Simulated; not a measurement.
Input (CCSD(T)/def2-TZVPPD):
A basis named .json is the Basis Set Exchange file of that set.

Input:
```yaml
crystal:
  periodic: [false, false, false]
  atoms:
    - {symbol: In, position_ang: [0.00000000, 0.00000000, 0.00000000]}
    - {symbol: O, position_ang: [-0.00000000, -0.00000000, -1.87774827]}
    - {symbol: O, position_ang: [0.00000000, 0.00000000, 1.87774827]}
basis:
  gaussian:
    orbitals: def2-TZVPPD.json
total_charge: 1
magnetization: {spin_polarized: true, initial_magnetization: 2}
correlation: {method: ccsd_t, electrons: outside_noble_gas}
```

Output:

```
Functional definition: HF
integrals: 0.43 GiB planned
1004 factors; integrals over basis functions are off by at most 1.0e-3 eV
mean field: 0.45 GiB planned
mean field evaluation 1: about -9202.6031 eV, gradient 4.1e1 eV
mean field evaluation 2: about -9202.6069 eV, gradient 4.1e1 eV
mean field evaluation 4: about -9210.0415 eV, gradient 4.0e0 eV
mean field evaluation 8: about -9210.5872 eV, gradient 2.5e-1 eV
mean field evaluation 16: about -9210.5906 eV, gradient 1.2e-2 eV
mean field evaluation 32: about -9214.2058 eV, gradient 5.0e-5 eV
mean field evaluation 64: about -9202.6031 eV, gradient 4.1e1 eV
mean field evaluation 96: about -9214.1680 eV, gradient 9.6e-5 eV
mean field evaluation 128: about -9214.0279 eV, gradient 7.5e0 eV
mean field evaluation 160: about -9209.5119 eV, gradient 2.9e0 eV
mean field evaluation 192: about -9214.2058 eV, gradient 2.7e-6 eV
mean field evaluation 224: about -9209.7006 eV, gradient 2.6e-1 eV
mean field evaluation 256: about -9214.1650 eV, gradient 5.7e-1 eV
mean field evaluation 288: about -9209.7028 eV, gradient 1.7e-3 eV
mean field evaluation 320: about -9208.6670 eV, gradient 3.4e-1 eV
mean field evaluation 352: about -9207.4429 eV, gradient 5.7e-4 eV
mean field evaluation 384: about -9207.0563 eV, gradient 3.6e-1 eV
mean field evaluation 416: about -9206.4270 eV, gradient 7.9e-4 eV
mean field evaluation 448: about -9207.9773 eV, gradient 1.3e-2 eV
mean field evaluation 480: about -9210.1474 eV, gradient 2.8e0 eV
mean field evaluation 512: about -9206.2910 eV, gradient 2.0e-3 eV
mean field evaluation 544: about -9210.0675 eV, gradient 7.7e0 eV
mean field evaluation 576: about -9209.7028 eV, gradient 8.7e-4 eV
mean field evaluation 608: about -9210.5848 eV, gradient 5.1e-2 eV
mean field -9214.20578827 eV, -338.6158171061 hartree, gradient 1.6e-6 eV, S^2 2.025173; 13 other end points of the search recorded, 0 dependent functions left out
determinant -9214.20578827 eV, -338.6158171061 hartree, with singles and doubles -9226.12911378 eV, -339.0539912366 hartree
determinant -9214.16802874 eV, -338.6144294688 hartree, with singles and doubles -9226.06830425 eV, -339.0517565276 hartree
determinant -9210.59057372 eV, -338.4829604215 hartree, with singles and doubles -9224.51873283 eV, -338.9948108281 hartree
determinant -9209.70281952 eV, -338.4503360567 hartree, with singles and doubles -9221.00828009 eV, -338.8658040694 hartree
determinant -9214.20578827 eV, -338.6158171061 hartree, with singles and doubles -9226.12446667 eV, -339.0538204583 hartree
determinant -9214.16802874 eV, -338.6144294688 hartree, with singles and doubles -9226.06400456 eV, -339.0515985166 hartree
11 core orbitals not correlated, not the lowest: weight in the atoms' cores, before any rotation towards them, 0.524 or more for the frozen orbitals, at most 0.459 for the correlated occupied ones
reference -9214.20578827 eV, -338.6158171061 hartree; 8, 6 occupied and 117, 119 virtual orbitals, 1004 factors
second order -11.34921202 eV of doubles, -0.00000000 eV of singles
coupled cluster: 1.05 GiB planned
cycle   1  -11.91868034 eV  change   -1.9e-6 eV  update   3.1e-6
perturbative correction -0.43703199 eV, -0.0160606295 hartree
Total energy: -9226.56150061 eV, -339.0698811594 hartree
```

This state (charge 1, triplet) is run at the relaxed geometry of the species with charge 0 and multiplicity 2.
